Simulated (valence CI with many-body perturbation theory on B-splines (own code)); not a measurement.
# E1 transitions of Th9+

Level of theory: configuration interaction combined with many-body perturbation theory (CI+MBPT): three valence electrons over a frozen Dirac-Fock core [Xe] 4f14 5d10, a basis of 8 s, 8 p, 9 d, 9 f, 6 g, 3 h, 2 i functions for each j, with the one-electron correlation potential Σ1, the two-electron term Σ2, the three-electron term Σ3, Breit, model QED; selected CI, second order for the rest, scaled by the run's own slope (own B-spline code, finite nucleus).

No measured spectrum was set against this ion. As an estimate, levels hold to about 250 cm⁻¹ or 0.2 % of their energy and the worst to 1 %, as in measured heavy ions of charge 2 to 7; those with d or f electrons hold less well. The list stops below the first excitations out of the core.

Lines 1 to 50 of 203 in falling wavelength, among levels below 478870 cm⁻¹, chosen from the strongest by gf and those to the six lowest levels. Wavelengths and rates use the calculated energies, so an error of 600 cm⁻¹ moves a line at 2654 Å by 1.6 % and its rate by three times that or more. Electric multipoles are in the length gauge, E1 and E2 with the static RPA response of the core. Weak lines are less certain than strong ones. Lines between different terms over intervals too small for the method are left out, as are lines whose strength nearly cancels. The highest levels of a list are the least certain.

Levels are named by their leading jj configuration (3d3/2^4 stands for four electrons in 3d with j = 3/2), which in mixed levels can hold well under half, so a name can repeat and another be missing. Letters in brackets count levels of one name in rising energy.

| λ vac (Å) | Upper | Lower | A (s⁻¹) | S (a.u.) with core polarisation | S without |
| --- | --- | --- | --- | --- | --- |
| 2654 | (6s 6p1/2 6d5/2) J=7/2 | (5f7/2 6s 6p3/2) J=5/2 [b] | 1.82e+05 | 1.35e-02 | 1.93e-02 |
| 2551 | (6s 6p1/2 6d5/2) J=5/2 [a] | (5f7/2 6s 6p3/2) J=7/2 [b] | 2.60e+05 | 1.28e-02 | 1.64e-02 |
| 2289 | (6s 6p1/2 6d5/2) J=5/2 [a] | (5f5/2 6s 6p3/2) J=5/2 [b] | 2.00e+05 | 7.11e-03 | 1.03e-02 |
| 2176 | (6s 6p1/2 6p3/2) J=3/2 [a] | (5f5/2 6s^2) J=5/2 | 4.60e+05 | 9.36e-03 | 1.23e-02 |
| 2150 | (6s 6p1/2 6d5/2) J=5/2 [a] | (5f7/2 6s 6p3/2) J=3/2 | 3.90e+05 | 1.15e-02 | 1.60e-02 |
| 1954 | (6s 6p1/2 6d5/2) J=5/2 [b] | (5f7/2 6s 6p3/2) J=7/2 [b] | 5.53e+05 | 1.22e-02 | 1.50e-02 |
| 1920 | (6s 6p1/2 6d5/2) J=7/2 | (5f5/2 6s 6p3/2) J=5/2 [b] | 2.97e+05 | 8.30e-03 | 1.18e-02 |
| 1889 | (6s 6p1/2 6d5/2) J=3/2 | (5f7/2 6s 6p3/2) J=3/2 | 9.46e+05 | 1.26e-02 | 1.83e-02 |
| 1864 | (6s 6p1/2 6p3/2) J=5/2 | (5f7/2 6s^2) J=7/2 | 5.35e+06 | 1.03e-01 | 1.31e-01 |
| 1830 | (6s 6p1/2 6d3/2) J=1/2 | (6s^2 7s) J=1/2 | 3.18e+07 | 1.92e-01 | 2.11e-01 |
| 1786 | (6p1/2^2 6p3/2) J=3/2 | (6s 6p3/2^2) J=3/2 | 1.14e+06 | 1.29e-02 | 1.96e-02 |
| 1716 | (6s 6p1/2 6d5/2) J=3/2 | (6s^2 7s) J=1/2 | 9.90e+05 | 9.88e-03 | 1.09e-02 |
| 1710 | (6s 6p1/2 6d5/2) J=5/2 [b] | (5f7/2 6s 6p3/2) J=3/2 | 1.58e+06 | 2.33e-02 | 3.31e-02 |
| 1682 | (6s 6p1/2 6p3/2) J=5/2 | (5f5/2 6s^2) J=5/2 | 7.36e+05 | 1.04e-02 | 1.41e-02 |
| 1657 | (6s 6p1/2 6d5/2) J=5/2 [a] | (5f7/2 6s 6p3/2) J=5/2 [a] | 1.87e+06 | 2.52e-02 | 3.45e-02 |
| 1566 | (6s 6p1/2 6d5/2) J=7/2 | (5f5/2 6s 6p3/2) J=9/2 | 6.95e+05 | 1.05e-02 | 1.36e-02 |
| 1566 | (6s 6p1/2^2) J=1/2 | (6s^2 6p3/2) J=3/2 | 2.87e+06 | 1.09e-02 | 1.68e-02 |
| 1529 | (6p1/2^2 6p3/2) J=3/2 | (6s^2 6d5/2) J=5/2 | 1.01e+07 | 7.11e-02 | 9.56e-02 |
| 1454 | (6s 6p1/2 6d5/2) J=7/2 | (5f7/2 6s 6p3/2) J=5/2 [a] | 7.66e+05 | 9.30e-03 | 1.38e-02 |
| 1384 | (6s 6p1/2 6d5/2) J=5/2 [a] | (5f5/2 6s 6p3/2) J=5/2 [a] | 2.23e+06 | 1.75e-02 | 2.27e-02 |
| 1382 | (6s 6p1/2 6d5/2) J=5/2 [b] | (5f7/2 6s 6p3/2) J=5/2 [a] | 3.37e+06 | 2.63e-02 | 3.47e-02 |
| 1380 | (6s 6p1/2 6d5/2) J=7/2 | (5f7/2 6s 6p3/2) J=7/2 [a] | 9.66e+05 | 1.00e-02 | 1.37e-02 |
| 1339 | (6s 6p1/2 6d5/2) J=5/2 [a] | (5f5/2 6s 6p3/2) J=7/2 [a] | 5.65e+06 | 4.01e-02 | 5.28e-02 |
| 1330 | (6p1/2^2 6p3/2) J=3/2 | (5f7/2 6s 6p1/2) J=5/2 | 4.88e+07 | 2.27e-01 | 2.94e-01 |
| 1315 | (6s 6p1/2 6d5/2) J=5/2 [b] | (5f7/2 6s 6p3/2) J=7/2 [a] | 3.59e+06 | 2.42e-02 | 3.23e-02 |
| 1295 | (6s 6p1/2 6p3/2) J=3/2 [b] | (5f5/2 6s^2) J=5/2 | 4.17e+07 | 1.79e-01 | 2.35e-01 |
| 1271 | (6s 6p1/2 6d5/2) J=3/2 | (5f5/2 6s 6p3/2) J=5/2 [a] | 2.69e+06 | 1.09e-02 | 1.47e-02 |
| 1229 | (6s 6p1/2 6d5/2) J=7/2 | (5f7/2 6s 6p3/2) J=9/2 [a] | 8.17e+06 | 5.99e-02 | 7.53e-02 |
| 1229 | (6p1/2^2 6p3/2) J=3/2 | (5f5/2 6s 6p1/2) J=3/2 | 2.93e+06 | 1.07e-02 | 1.69e-02 |
| 1203 | (6s 6p1/2 6d5/2) J=7/2 | (5f5/2 6s 6p3/2) J=7/2 [a] | 2.86e+06 | 1.97e-02 | 2.42e-02 |
| 1042 | (6s 6p1/2 6d3/2) J=3/2 [a] | (6s 6p3/2^2) J=3/2 | 8.46e+06 | 1.89e-02 | 2.92e-02 |
| 980.8 | (6p1/2^2 6p3/2) J=3/2 | (5f5/2 6s 6p1/2) J=5/2 [a] | 2.11e+07 | 3.92e-02 | 5.01e-02 |
| 886.9 | (6s 6p1/2 6d3/2) J=5/2 | (6s^2 6d5/2) J=5/2 | 5.56e+07 | 1.15e-01 | 1.63e-01 |
| 868.3 | (6s 6p1/2 6d3/2) J=3/2 [a] | (5f7/2 6s 6p1/2) J=5/2 | 8.91e+06 | 1.15e-02 | 1.54e-02 |
| 859.7 | (6s 6p1/2 6d5/2) J=5/2 [a] | (6s 6p3/2^2) J=3/2 | 2.44e+07 | 4.60e-02 | 7.46e-02 |
| 839.8 | (6s 6p1/2 6d3/2) J=3/2 [b] | (6s 6p3/2^2) J=3/2 | 6.47e+06 | 7.56e-03 | 8.95e-03 |
| 839.4 | (6s 6p1/2 6d3/2) J=1/2 | (6s 6p3/2^2) J=3/2 | 6.09e+07 | 3.56e-02 | 5.51e-02 |
| 826.8 | (6s 6p1/2 6d3/2) J=5/2 | (5f7/2 6s 6p1/2) J=7/2 [c] | 1.76e+07 | 2.95e-02 | 3.06e-02 |
| 824.0 | (6s 6p1/2 6d3/2) J=3/2 [a] | (5f5/2 6s 6p1/2) J=3/2 | 7.21e+07 | 7.97e-02 | 1.11e-01 |
| 816.1 | (6s 6p1/2 6d3/2) J=5/2 | (5f7/2 6s 6p1/2) J=5/2 | 2.19e+07 | 3.53e-02 | 4.61e-02 |
| 815.3 | (6s 6p1/2 6d3/2) J=3/2 [b] | (6s 6p3/2^2) J=1/2 | 2.63e+06 | 2.81e-03 | 3.04e-03 |
| 814.6 | (6s 6p1/2 6d5/2) J=3/2 | (6s 6p3/2^2) J=3/2 | 8.01e+07 | 8.55e-02 | 1.37e-01 |
| 797.9 | (5f5/2 6s 6p1/2) J=5/2 [a] | (5f7/2 6s^2) J=7/2 | 7.42e+06 | 1.12e-02 | 1.66e-02 |
| 795.3 | (6s 6p1/2 6d5/2) J=5/2 [a] | (6s^2 6d5/2) J=5/2 | 4.52e+07 | 6.74e-02 | 1.00e-01 |
| 779.5 | (6s 6p1/2 6d5/2) J=5/2 [b] | (6s 6p3/2^2) J=3/2 | 5.21e+07 | 7.31e-02 | 1.15e-01 |
| 778.2 | (6s 6p1/2 6d3/2) J=3/2 [b] | (6s^2 6d5/2) J=5/2 | 5.08e+08 | 4.73e-01 | 6.11e-01 |
| 776.9 | (6s 6p1/2 6d3/2) J=5/2 | (5f5/2 6s 6p1/2) J=3/2 | 1.38e+08 | 1.91e-01 | 2.96e-01 |
| 774.6 | (6s 6p1/2 6d3/2) J=3/2 [a] | (5f5/2 6s 6p1/2) J=5/2 [b] | 4.15e+07 | 3.81e-02 | 4.78e-02 |
| 762.6 | (5f5/2 6s 6p1/2) J=5/2 [a] | (5f5/2 6s^2) J=5/2 | 9.19e+07 | 1.21e-01 | 1.80e-01 |
| 761.4 | (6s 6p1/2 6p3/2) J=3/2 [a] | (6s^2 6p3/2) J=3/2 | 1.09e+08 | 9.46e-02 | 1.46e-01 |

Cost: the calculation behind this took 3.3 min on one thread of Intel Xeon at 2.3 GHz. The host was shared with other jobs, which can slow a run.
